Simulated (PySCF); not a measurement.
Isomers of C6H15NSi2, mass 157.074 u with the commonest isotopes. Theory: PBE0/pcSseg-1 in PySCF (dipole) on a GFN2-xTB geometry, gas phase. One conformer each, none proved a minimum here; rigid rotors.

Task: Order these by rotational constant A, largest first.
A. `[CH3:1][CH2:2][CH2:3][NH:4][Si@H:5]1[CH:6]=[CH:7][CH2:8][SiH2:9]1` with C1–C2–C3–N4 63°, C2–C3–N4–Si5 -145°, C3–N4–Si5–C6 176°
B. `[CH3:1][Si@H:2]1[CH2:3][Si@H:4]([NH:5][CH:6]2[CH2:7][CH2:8]2)[CH2:9]1` with C3–Si4–N5–C6 76°, Si4–N5–C6–C7 176°
C. `[CH3:1][N:2]([CH3:3])[C:4]1=[C:5]([CH2:6][SiH3:7])[CH2:8][SiH2:9]1` with C4–C5–C6–Si7 -105°
D. `[CH3:1][C@:2]12[CH2:3][C@:4]([N:5]([SiH3:6])[SiH3:7])([CH2:8]1)[CH2:9]2` with C3–C4–N5–Si6 -155°
E. `[SiH3:1][CH2:2][C@@:3]1([N:4]2[CH2:5][CH2:6]2)[CH2:7][CH2:8][SiH2:9]1` with Si1–C2–C3–N4 75°, C2–C3–N4–C5 52°, C3–N4–C5–C6 -115°, C2–C3–C7–C8 142°, C3–C7–C8–Si9 -16°, C7–C8–Si9–C3 13°
F. `[CH3:1][CH2:2]/[CH:3]=[CH:4]/[Si@H:5]1[CH2:6][CH2:7][SiH2:8][NH:9]1` with C1–C2–C3–C4 -123°, C3–C4–Si5–C6 117°, C4–Si5–C6–C7 147°, Si5–C6–C7–Si8 -37°, C6–C7–Si8–N9 27°, C7–Si8–N9–Si5 -6°
G. `[CH3:1][CH:2]([CH3:3])[SiH2:4][CH2:5][SiH2:6][CH2:7][C:8]#[N:9]` with C1–C2–Si4–C5 63°, C2–Si4–C5–Si6 179°, Si4–C5–Si6–C7 64°, C5–Si6–C7–C8 56°

Result: B (3561 MHz), F (3337 MHz), A (2638 MHz), D (2025 MHz), G (1789 MHz), C (1482 MHz), E (1427 MHz).

Task: Order these by out-of-plane moment Σ m c² = (Ia + Ib − Ic)/2, largest first.
A. `[CH3:1][CH2:2]/[CH:3]=[CH:4]/[Si@H:5]1[CH2:6][CH2:7][SiH2:8][NH:9]1` with C1–C2–C3–C4 -123°, C3–C4–Si5–C6 117°, C4–Si5–C6–C7 147°, Si5–C6–C7–Si8 -37°, C6–C7–Si8–N9 27°, C7–Si8–N9–Si5 -6°
B. `[CH3:1][C@:2]12[CH2:3][C@:4]([N:5]([SiH3:6])[SiH3:7])([CH2:8]1)[CH2:9]2` with C3–C4–N5–Si6 -155°
C. `[CH3:1][N:2]([CH3:3])[C:4]1=[C:5]([CH2:6][SiH3:7])[CH2:8][SiH2:9]1` with C4–C5–C6–Si7 -105°
D. `[CH3:1][Si@H:2]1[CH2:3][Si@H:4]([NH:5][CH:6]2[CH2:7][CH2:8]2)[CH2:9]1` with C3–Si4–N5–C6 76°, Si4–N5–C6–C7 176°
E. `[CH3:1][CH2:2][CH2:3][NH:4][Si@H:5]1[CH:6]=[CH:7][CH2:8][SiH2:9]1` with C1–C2–C3–N4 63°, C2–C3–N4–Si5 -145°, C3–N4–Si5–C6 176°
F. `[CH3:1][CH:2]([CH3:3])[SiH2:4][CH2:5][SiH2:6][CH2:7][C:8]#[N:9]` with C1–C2–Si4–C5 63°, C2–Si4–C5–Si6 179°, Si4–C5–Si6–C7 64°, C5–Si6–C7–C8 56°
G. `[SiH3:1][CH2:2][C@@:3]1([N:4]2[CH2:5][CH2:6]2)[CH2:7][CH2:8][SiH2:9]1` with Si1–C2–C3–N4 75°, C2–C3–N4–C5 52°, C3–N4–C5–C6 -115°, C2–C3–C7–C8 142°, C3–C7–C8–Si9 -16°, C7–C8–Si9–C3 13°

Result: G (95.88 u·Å²), F (67.26 u·Å²), D (50.98 u·Å²), B (47.53 u·Å²), C (43.02 u·Å²), E (35.82 u·Å²), A (34.91 u·Å²).

Task: Order these by rotational constant C, smallest first.
A. `[CH3:1][CH2:2][CH2:3][NH:4][Si@H:5]1[CH:6]=[CH:7][CH2:8][SiH2:9]1` with C1–C2–C3–N4 63°, C2–C3–N4–Si5 -145°, C3–N4–Si5–C6 176°
B. `[CH3:1][N:2]([CH3:3])[C:4]1=[C:5]([CH2:6][SiH3:7])[CH2:8][SiH2:9]1` with C4–C5–C6–Si7 -105°
C. `[CH3:1][CH2:2]/[CH:3]=[CH:4]/[Si@H:5]1[CH2:6][CH2:7][SiH2:8][NH:9]1` with C1–C2–C3–C4 -123°, C3–C4–Si5–C6 117°, C4–Si5–C6–C7 147°, Si5–C6–C7–Si8 -37°, C6–C7–Si8–N9 27°, C7–Si8–N9–Si5 -6°
D. `[SiH3:1][CH2:2][C@@:3]1([N:4]2[CH2:5][CH2:6]2)[CH2:7][CH2:8][SiH2:9]1` with Si1–C2–C3–N4 75°, C2–C3–N4–C5 52°, C3–N4–C5–C6 -115°, C2–C3–C7–C8 142°, C3–C7–C8–Si9 -16°, C7–C8–Si9–C3 13°
E. `[CH3:1][C@:2]12[CH2:3][C@:4]([N:5]([SiH3:6])[SiH3:7])([CH2:8]1)[CH2:9]2` with C3–C4–N5–Si6 -155°

Result: C (409.4 MHz), A (474.6 MHz), B (590.0 MHz), E (648.6 MHz), D (768.5 MHz).

| SMILES | point group | Ia (u·Å²) | Ib (u·Å²) | Ic (u·Å²) | κ | μa (D) | μb (D) | μc (D) |
| --- | --- | --- | --- | --- | --- | --- | --- | --- |
| C[C@]12C[C@](N([SiH3])[SiH3])(C1)C2 | Cs | 249.61 | 624.67 | 779.23 | -0.77 | 0.83 | 0.00 | 0.02 |
| CCCN[Si@H]1C=CC[SiH2]1 | C1 | 191.58 | 944.91 | 1064.85 | -0.94 | 0.13 | 0.08 | 0.99 |
| C[Si@H]1C[Si@H](NC2CC2)C1 | C1 | 141.92 | 1041.07 | 1081.02 | -0.99 | 0.22 | 0.34 | 0.31 |
| CC/C=C/[Si@H]1CC[SiH2]N1 | C1 | 151.44 | 1152.85 | 1234.46 | -0.98 | 1.20 | 0.04 | 0.24 |
| CN(C)C1=C(C[SiH3])C[SiH2]1 | C1 | 341.08 | 601.50 | 856.54 | -0.44 | 0.37 | 0.67 | 0.09 |
| CC(C)[SiH2]C[SiH2]CC#N | C1 | 282.46 | 906.22 | 1054.16 | -0.88 | 1.42 | 3.15 | 0.93 |
| [SiH3]C[C@@]1(N2CC2)CC[SiH2]1 | C1 | 354.03 | 495.31 | 657.59 | -0.24 | 0.19 | 0.55 | 0.89 |

Run times: 7 timed runs behind this (PBE0/pcSseg-1 NMR shielding; inputs of 24 atoms) needed 59 s to 2.8 min of wall time each (median 1.7 min), on one thread of various Arm Neoverse and Intel Xeon processors (where recorded). Some hosts were shared with other jobs, which can slow a run.
